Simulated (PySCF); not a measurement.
C3H13NSi2, SMILES C[SiH](N[SiH2]C)C (GFN2-xTB optimised geometry):

```
19

Si     0.104    -2.314     0.000
C     -0.551    -3.136     1.577
N     -0.476    -0.682     0.000
Si    -0.370     0.527    -1.242
C      1.327     0.381    -2.071
C     -0.601     2.219    -0.410
H     -0.382    -3.021    -1.193
H      1.574    -2.314     0.000
H     -0.209    -4.164     1.641
H     -1.637    -3.152     1.599
H     -0.209    -2.622     2.470
H     -1.058    -0.433     0.783
H     -1.430     0.322    -2.249
H      1.453    -0.606    -2.504
H      2.133     0.531    -1.359
H      1.447     1.110    -2.866
H      0.154     2.399     0.350
H     -1.574     2.296     0.068
H     -0.533     3.021    -1.137
```

Computed with CAM-B3LYP/def2-SVP run with PySCF.

What are the frontier orbital energies and the dipole moment?

HOMO-2 -10.18 eV, HOMO-1 -9.90 eV, HOMO -8.25 eV, LUMO 2.29 eV, LUMO+1 2.61 eV; dipole moment 1.14 D.

On the same geometry PySCF with PBE/def2-SVP gives HOMO-2 -7.45 eV, HOMO-1 -7.19 eV, HOMO -5.50 eV, LUMO 0.40 eV, LUMO+1 0.82 eV; dipole moment 1.22 D.

Meta-Löwdin charges at CAM-B3LYP/def2-SVP: Si1 0.78, C2 -0.54, N3 -0.80, Si4 0.90, C5 -0.55, C6 -0.55, H7 -0.14, H8 -0.14, H9 0.11, H10 0.11, H11 0.11, H12 0.22, H13 -0.16, H14 0.11, H15 0.11, H16 0.11, H17 0.11, H18 0.11, H19 0.11.
